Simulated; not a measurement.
Reactions of `CCB(C)O`.

Program: an electronic-structure code. Geometries: PBE0-D4/def2-TZVP. ΔE: electronic, gas phase. CCSD(T)/CBS adds triple-zeta CCSD(T) − MP2 to the extrapolated MP2 energy (def2 sets, frozen cores). This one scheme is used for every species. Open shells (•) are unrestricted, without spin–orbit coupling. def2 core potentials past Kr. For In, Se outer-core shells are correlated without core-valence functions, which leaves a few kJ/mol of doubt a bond. Scalar relativity is left out up to krypton. Each species was taken in one conformer, which may not be the lowest.

**Question.** Order these by ΔE at CCSD(T)/CBS, lowest first. (Estimate.)
A. `CCB(C)O` + silanol → `CCB(O)O[SiH3]` + CH₄
B. `CCB(C)O` + `C[N](C)[In]([OH])[O][SiH3]` → `C[O][In]([O][SiH3])[N](C)C` + `CB(C)O`
C. `CCB(C)O` + SiH₄ → `CCB(C)[SiH3]` + H₂O
D. `CCB(C)O` + `C=C=CCO` → `CCB(O)O` + `C=C=CCC`
E. `CCB(C)O` → `CB(C)CO`
F. `CCB(C)O` → `C[B]CC`• + `[OH]`•
G. `CCB(C)O` + H₂Se → `CB(O)[SeH]` + ethane

**Answer.** D (-171.8 kJ/mol), A (-136.7 kJ/mol), G (-65.5 kJ/mol), B (+55.6 kJ/mol), C (+163.6 kJ/mol), E (+189.2 kJ/mol), F (+651.3 kJ/mol).

Largest T1 diagnostic: 0.015, for `C[O][In]([O][SiH3])[N](C)C`.

Wall-clock times of runs on species here: PBE0-D4/def2-TZVP vibrational analysis (14 runs), 0.8 s to 4.9 min each. They ran on 2 to 4 threads of various AMD EPYC, Arm Neoverse and Intel Xeon processors (where recorded). Some shared hosts; development build.
